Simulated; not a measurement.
All-electron atom: neutral mendelevium in [Rn] 5f13 7s2. All-electron calculation, Dirac Kohn-Sham, PBEsol, spin-unpolarised, spherical densities, finite nucleus; open shells fill j = l - 1/2 first; Fermi nuclear charge, rms radius 5.89 fm (estimated from 0.836 A^(1/3) + 0.57 fm). Program: a radial shooting solver on a logarithmic mesh with Libxc functionals.

Unscreened Slater integrals over Kohn-Sham orbitals (hartree). Large and small components are both included. Empty in this configuration: 7p1/2.

| integral | value |
|---|---|
| F0(7s1/2,7s1/2) | 0.23851 |
| F0(7s1/2,5f7/2) | 0.30580 |
| G3(7s1/2,5f7/2) | 0.015260 |
| F0(7s1/2,5f5/2) | 0.30675 |
| G3(7s1/2,5f5/2) | 0.013655 |
| F0(7s1/2,6p3/2) | 0.29621 |
| G1(7s1/2,6p3/2) | 0.036147 |
| F0(7s1/2,7p1/2) | 0.19561 |
| G1(7s1/2,7p1/2) | 0.11728 |
| F0(5f7/2,5f7/2) | 0.82453 |
| F2(5f7/2,5f7/2) | 0.40032 |
| F4(5f7/2,5f7/2) | 0.25932 |
| F6(5f7/2,5f7/2) | 0.18979 |
| F0(5f7/2,5f5/2) | 0.84128 |
| F2(5f7/2,5f5/2) | 0.40955 |
| F4(5f7/2,5f5/2) | 0.26567 |
| G2(5f7/2,5f5/2) | 0.40879 |
| G4(5f7/2,5f5/2) | 0.26528 |
| G6(5f7/2,5f5/2) | 0.19431 |
| F0(5f7/2,6p3/2) | 0.61897 |
| F2(5f7/2,6p3/2) | 0.25708 |
| G2(5f7/2,6p3/2) | 0.16159 |
| G4(5f7/2,6p3/2) | 0.11857 |
| F0(5f7/2,7p1/2) | 0.22442 |
| G4(5f7/2,7p1/2) | 0.0060248 |
| F0(5f5/2,5f5/2) | 0.85887 |
| F2(5f5/2,5f5/2) | 0.41973 |
| F4(5f5/2,5f5/2) | 0.27277 |
| F0(5f5/2,6p3/2) | 0.62584 |
| F2(5f5/2,6p3/2) | 0.25442 |
| G2(5f5/2,6p3/2) | 0.15292 |
| G4(5f5/2,6p3/2) | 0.11333 |
| F0(5f5/2,7p1/2) | 0.22482 |
| G2(5f5/2,7p1/2) | 0.0063062 |
| F0(6p3/2,6p3/2) | 0.53833 |
| F2(6p3/2,6p3/2) | 0.29156 |
| F0(6p3/2,7p1/2) | 0.22025 |
| G2(6p3/2,7p1/2) | 0.010313 |
| F0(7p1/2,7p1/2) | 0.17072 |

Run time: the run behind this needed 0.31 s of wall time on one thread (processor not recorded).
